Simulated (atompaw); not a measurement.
Cutoff test, oxygen, PAW (atompaw)

O, PAW, made with atompaw 4.2.0.5 (PBE, scalar-relativistic). Core [He], reference 2s2 2p3 (charge +1). Waves: 2s (bound): rc 1.30 bohr; 2s channel at -1.65 Ry: rc 1.30 bohr; 2p (bound): rc 1.30 bohr; 2p channel at -1.4 Ry: rc 1.30 bohr; 3d channel at 0.35 Ry: rc 1.30 bohr. Local part: vpsmatchnc scheme with l = 3 at 0.5 Ry, radius 1.15 bohr. Core correction: smooth core density matched at 1.30 bohr. Augmentation charge: sinc compensation charge, radius 1.05 bohr; PAW radius 1.30 bohr; waves and projectors: custom polynom vanderbiltortho.

The pseudo-atom Hamiltonian at the reference potential is diagonalised in spherical Bessel functions j_l(qr) that vanish at 20 bohr, with q² up to the cutoff. All-electron valence levels (Ry): 2s -2.9152, 2p -1.7970.

How do the lowest levels (Ry) of each channel move with the cutoff, and are there ghosts?

```tsv
cutoff (Ry)	s #1	p #1	p #2	d #1	f #1	f #2	Σ f·Δε (mRy)
8	-2.8027	-0.9507	-0.2025	-0.1313	-0.0417	0.0698	2764.2
12	-2.8892	-1.2290	-0.2316	-0.1317	-0.0417	0.0698	1756.2
21	-2.9146	-1.6519	-0.2700	-0.1319	-0.0417	0.0698	436.7
30	-2.9152	-1.7787	-0.2807	-0.1319	-0.0417	0.0698	55.1
40	-2.9152	-1.7954	-0.2821	-0.1319	-0.0417	0.0698	5.0
50	-2.9152	-1.7964	-0.2822	-0.1319	-0.0417	0.0698	2.0
70	-2.9152	-1.7968	-0.2822	-0.1319	-0.0417	0.0698	0.8
90	-2.9152	-1.7970	-0.2822	-0.1319	-0.0417	0.0698	0.1
400	-2.9152	-1.7971	-0.2822	-0.1319	-0.0417	0.0698	0.0
```

Result: no extra level below or beside the all-electron valence levels (s, p, d, f tested); 10 mRy is reached at 40 Ry and 1 mRy at 70 Ry.

The atompaw run behind this took 0.45 s (wall time) on one thread (processor not recorded).
